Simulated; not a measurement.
Geometry optimisation, RKS BLYP-D4/STO-3G.

input.yaml

```yaml
crystal:
  periodic: [false, false, false]
  atoms:
    - { symbol: Si, position_ang: [-0.7775, -0.8388, 1.8142] }
    - { symbol: B, position_ang: [0.7373, -0.2712, 0.7885] }
    - { symbol: Al, position_ang: [0.4821, 0.8586, -0.9375] }
    - { symbol: S, position_ang: [2.4078, 1.4688, -2.1379] }
    - { symbol: S, position_ang: [-1.5558, 1.4613, -1.6245] }
    - { symbol: H, position_ang: [-1.5396, 0.4264, 2.2507] }
    - { symbol: H, position_ang: [-0.3863, -1.5871, 2.9719] }
    - { symbol: H, position_ang: [-1.6732, -1.5775, 0.9378] }
    - { symbol: H, position_ang: [1.8215, -0.579, 1.1898] }
    - { symbol: H, position_ang: [2.2637, 0.2886, -2.8881] }
    - { symbol: H, position_ang: [-1.7147, 0.2928, -2.3443] }
basis:
  gaussian: { orbitals: STO-3G }
hamiltonian:
  xc: blyp
  dispersion: d4
relax:
  f_tol: 0.02
  max_steps: 40
scf:
  lower_state_search: "off"
```

Command:

```bash
$ dft run input.yaml --threads 1 --pin off --max-ram 2048MiB --backend cpu --events-out ev --progress --plain --runs-dir out
```

Question: Where does it end, and by what steps?

Answer: It did not converge within its limit. The force dipped under the threshold on the way, but the program's further checks kept it going. Limits of this set-up: minimal basis. After 39 steps the energy has fallen by 1.492 eV; S5 moved furthest, 1.89 Å.

```json
{"step": "0", "energy less start (eV)": "0.0000", "largest force component (eV/Å)": "2.084", "accepted": "yes"}
{"step": "2", "energy less start (eV)": "-0.5392", "largest force component (eV/Å)": "0.402", "accepted": "yes"}
{"step": "4", "energy less start (eV)": "-0.8089", "largest force component (eV/Å)": "1.659", "accepted": "yes"}
{"step": "6", "energy less start (eV)": "-1.2389", "largest force component (eV/Å)": "0.866", "accepted": "yes"}
{"step": "8", "energy less start (eV)": "-1.4609", "largest force component (eV/Å)": "0.264", "accepted": "yes"}
{"step": "10", "energy less start (eV)": "-1.4801", "largest force component (eV/Å)": "0.147", "accepted": "yes"}
{"step": "12", "energy less start (eV)": "-1.4823", "largest force component (eV/Å)": "0.034", "accepted": "yes"}
{"step": "14", "energy less start (eV)": "-1.4831", "largest force component (eV/Å)": "0.051", "accepted": "yes"}
{"step": "16", "energy less start (eV)": "-1.4841", "largest force component (eV/Å)": "0.061", "accepted": "yes"}
{"step": "18", "energy less start (eV)": "-1.4850", "largest force component (eV/Å)": "0.038", "accepted": "yes"}
{"step": "20", "energy less start (eV)": "-1.4856", "largest force component (eV/Å)": "0.024", "accepted": "yes"}
{"step": "22", "energy less start (eV)": "-1.4860", "largest force component (eV/Å)": "0.018", "accepted": "yes"}
{"step": "24", "energy less start (eV)": "-1.4862", "largest force component (eV/Å)": "0.024", "accepted": "yes"}
{"step": "26", "energy less start (eV)": "-1.4868", "largest force component (eV/Å)": "0.028", "accepted": "yes"}
{"step": "28", "energy less start (eV)": "-1.4871", "largest force component (eV/Å)": "0.053", "accepted": "yes"}
{"step": "30", "energy less start (eV)": "-1.4877", "largest force component (eV/Å)": "0.076", "accepted": "yes"}
{"step": "32", "energy less start (eV)": "-1.4864", "largest force component (eV/Å)": "0.229", "accepted": "no"}
{"step": "34", "energy less start (eV)": "-1.4895", "largest force component (eV/Å)": "0.085", "accepted": "yes"}
{"step": "36", "energy less start (eV)": "-1.4905", "largest force component (eV/Å)": "0.045", "accepted": "yes"}
{"step": "38", "energy less start (eV)": "-1.4913", "largest force component (eV/Å)": "0.085", "accepted": "yes"}
{"step": "39", "energy less start (eV)": "-1.4918", "largest force component (eV/Å)": "0.039", "accepted": "yes"}
```

```xyz
11
Properties=species:S:1:pos:R:3
Si -0.867 -0.484 1.866
B 0.695 -0.523 0.660
Al 0.744 0.360 -1.158
S 2.311 1.679 -1.737
S -0.789 0.038 -2.603
H -0.724 0.664 2.762
H -1.014 -1.665 2.710
H -2.129 -0.297 1.161
H 1.647 -1.102 1.063
H 1.744 2.003 -2.946
H -1.553 -0.730 -1.758
```

Time of the run: 88 s on 1 thread of Arm Neoverse V2, with other jobs on the host, peak memory 0.14 GiB.
